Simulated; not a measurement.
Results of a calculation; reference values are marked as such.
Isoelectronic series with 57 electrons, each ion in its NIST ground configuration. Code: a radial shooting solver on a logarithmic mesh with Libxc functionals. Model: Dirac Kohn-Sham, PBE, spin-unpolarised, spherical densities, point nucleus; open shells are shared between the two j in proportion to 2j + 1. Total energies (hartree) and orbital eigenvalues (eV):

| ion | configuration | E (hartree) | 4f7/2 | 4f5/2 | 4d5/2 |
|---|---|---|---|---|---|
| Pt21+ | [Kr] 4d10 4f11 | -18269.1949 | -586.1537 | -590.3571 | -820.9656 |
| Bi26+ | [Kr] 4d10 4f11 | -21279.7436 | -855.7795 | -862.3607 | -1126.548 |
| Ra31+ | [Kr] 4d10 4f11 | -24584.0847 | -1169.384 | -1179.153 | -1476.613 |
| Np36+ | [Kr] 4d10 4f11 | -28205.1335 | -1526.238 | -1540.162 | -1870.705 |
| Cf41+ | [Kr] 4d10 4f11 | -32172.3962 | -1925.871 | -1945.091 | -2308.612 |
| Lr46+ | [Kr] 4d10 4f11 | -36524.8598 | -2367.951 | -2393.788 | -2790.238 |

Timing: 6 timed runs behind this needed 0.12 to 2.8 s of wall time each (median 0.13 s), on one thread of Arm Neoverse V2. The hosts were shared with other jobs, which can slow a run.
